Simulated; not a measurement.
Reactions of C3H11NO3Ti (`CC[N](C)[Ti]([OH])([OH])[OH]`).

Calculated with an electronic-structure code (gas phase, PBE0-D4/def2-TZVP geometries, no zero-point term in ΔE). CBS: MP2 limit from def2 TZ/QZ plus the TZ coupled-cluster correction, frozen cores. This one scheme is used for every species. def2 core potentials past Kr. For I, Se, Ti outer-core shells are correlated without core-valence functions, which leaves a few kJ/mol of doubt a bond. Scalar relativity is left out up to krypton. One conformer a species, not always the lowest.

(1) Order these by ΔE at CCSD(T)/CBS, lowest first. (Estimate.)
A. `CC[N](C)[Ti]([OH])([OH])[OH]` → `C[O][Ti]([NH2])([O]C)[O]C`
B. `CC[N](C)[Ti]([OH])([OH])[OH]` + NH₃ → `[NH2][Ti]([OH])([OH])[OH]` + ethylmethylamine
C. `CC[N](C)[Ti]([OH])([OH])[OH]` + H–F → `[OH][Ti]([OH])([OH])[F]` + ethylmethylamine
D. `CC[N](C)[Ti]([OH])([OH])[OH]` + H₂O → `[OH][Ti]([OH])([OH])[OH]` + ethylmethylamine
E. `CC[N](C)[Ti]([OH])([OH])[OH]` + H₂Se → `[OH][Ti]([OH])([OH])[SeH]` + ethylmethylamine
F. `CC[N](C)[Ti]([OH])([OH])[OH]` + HI → `[OH][Ti]([OH])([OH])[I]` + ethylmethylamine
G. `CC[N](C)[Ti]([OH])([OH])[OH]` + ethylmethylamine → `CC[N](C)[Ti]([OH])([OH])[N](C)CC` + H₂O

Largest T1 diagnostic: 0.024, for `[NH2][Ti]([OH])([OH])[OH]`.

Results:

(1) C (-0.84 eV), F (-0.75 eV), D (-0.36 eV), E (-0.26 eV), B (+0.18 eV), G (+0.31 eV), A (+0.96 eV).

Wall-clock times of runs on species here: PBE0-D4/def2-TZVP vibrational analysis (11 runs), 0.8 s to 2.7 min each. They ran on 2 to 4 threads of various AMD EPYC and Arm Neoverse processors (where recorded), plus one NVIDIA H100 GPU for one of the runs. Some shared hosts and GPUs; development build.
